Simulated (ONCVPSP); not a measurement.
What the settings do to the ONCV potential of Cf (Z = 98)

Base potential:

ONCVPSP 4.0.1 input, shortened (lines: element, Z, core and valence counts, functional; n l f; lmax; l rc ep ncon nbas qcut; lloc lpopt rc5 dvloc0; l nproj debl; icmod fcfact rcfact), PBEsol, scalar-relativistic:

```
  Cf 98.00   13    5  -116133      upf
    1    0    2.00
    2    0    2.00
    2    1    6.00
    3    0    2.00
    3    1    6.00
    3    2   10.00
    4    0    2.00
    4    1    6.00
    4    2   10.00
    4    3   14.00
    5    0    2.00
    5    1    6.00
    5    2   10.00
    5    3   10.00
    6    0    2.00
    6    1    6.00
    7    0    1.00
    7    1    1.00
    3
    0    2.10    0.00    3    7    4.70
    1    2.15    0.00    4    7    5.40
    2    2.10    0.30    5    9    4.70
    3    1.25    0.00    5   10   12.00
    4    5    1.15   -1.00
    0    2    3.50
    1    3    1.80
    2    2    2.30
    3    1    0.90
    0    0.00    0.00
```

In the d channel the program set the typed energies aside and used 0.050, 2.350 Ha.

Cutoffs, loose and tight: the cutoffs (Ha) at which the residual kinetic energy of the hardest occupied pseudo-wave falls to 1 and 0.1 mHa per electron. They do not see the model core or the augmentation charge, which bear on the density cutoff. Test errors are all-electron minus pseudo excitation energies from the reference, over the configurations 5f10 6s2 6p6 7s2 7p0; 5f10 6s2 6p6 7s1 7p0; 5f10 6s2 6p6 7s0 7p0; 5f10 6s2 6p6 7s0 7p2. A dash means not determined; rows that change the core or the reference have their own tests.

A true bound ghost makes a file unfit for plane-wave use even where its test errors are small: the radial tests pick states by their node count and pass the ghost by.

| change | outcome | cutoff, loose | cutoff, tight | bound ghosts | GHOST(+) flags above zero | largest test error (meV) |
| --- | --- | --- | --- | --- | --- | --- |
| base | generated, projector energies reset by the program | 64 Ha | 83 Ha | s | p, d | -9.8 |
| s: qcut 3.1; p: qcut 3.6; d: qcut 3.1; f: qcut 8 | generated, projector energies reset by the program | 265 Ha | 287 Ha | s | p, d | -9.2 |
| s: qcut 3.3; p: qcut 3.8; d: qcut 3.3; f: qcut 8.5 | generated, projector energies reset by the program | 257 Ha | 283 Ha | s | p, d | -9.3 |
| s: qcut 4.3; p: qcut 4.9; d: qcut 4.3; f: qcut 11 | generated, projector energies reset by the program | 62 Ha | 232 Ha | s | p, d | -9.6 |
| s: qcut 4.8; p: qcut 5.5; d: qcut 4.8; f: qcut 12.3 | generated, projector energies reset by the program | 66 Ha | 75 Ha | s | p, d | -9.9 |
| s: qcut 5.2; p: qcut 6; d: qcut 5.2; f: qcut 13.4 | generated, projector energies reset by the program | 71 Ha | 80 Ha | s | p, d | -10 |
| s: qcut 5.6; p: qcut 6.4; d: qcut 5.6; f: qcut 14.2 | generated, projector energies reset by the program | 75 Ha | 85 Ha | s | p, d | -10 |
| s: qcut 6.1; p: qcut 7; d: qcut 6.1; f: qcut 15.5 | generated, projector energies reset by the program | 79 Ha | 91 Ha | s | p, d | -10 |
| s: qcut 6.4; p: qcut 7.4; d: qcut 6.4; f: qcut 16.4 | generated, projector energies reset by the program | 80 Ha | 92 Ha | s | p, d | -10 |
| s: qcut 7; p: qcut 8; d: qcut 7; f: qcut 17.8 | generated, projector energies reset by the program | 76 Ha | 87 Ha | s | p, d | -11 |

Task: What comes out with this change to the base: s: qcut 3.9; p: qcut 4.5; d: qcut 3.9; f: qcut 10?

Result: outcome: generated, projector energies reset by the program; cutoff, loose: 167 Ha; cutoff, tight: 262 Ha; bound ghosts: s; GHOST(+) flags above zero: p, d; largest test error (meV): -9.5.

Time and hardware: 10 timed runs behind this took 6.7 to 6.9 s of wall time each (median 6.8 s), on one thread (processor not recorded).
